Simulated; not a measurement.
Charge is removed step by step from the 2p down level of Si3+, starting from [He] 2s2 2p(up 3, down 3) 3s1. Calculated with a radial shooting solver on a logarithmic mesh with Libxc functionals: scalar-relativistic Kohn-Sham, PBE, spin-polarised, spherical densities, point nucleus; open shells are filled with parallel spins first. At the starting occupation the eigenvalue is -131.78 eV. Estimate the energy to remove one whole electron from this level, the eigenvalue at the end, and how far E(n) bends from a straight line.

Answer. Delta-SCF 149.39 eV; final eigenvalue -167.43 eV; the deviation from the straight line is -4.457 eV at 0.5 electron removed, the largest on the grid computed. Slater's transition state (half an electron removed) gives 149.30 eV. Integrating minus the eigenvalue over the occupation (Janak's theorem) gives 149.40 eV. In this scalar-relativistic scheme the density is built from large components alone, so the theorem holds only approximately. The mean slope of the eigenvalue, de/dn, is 35.6 eV per electron.

Timing: 5 timed runs behind this took 0.14 to 0.15 s of wall time each (median 0.15 s), on one thread (processor not recorded).
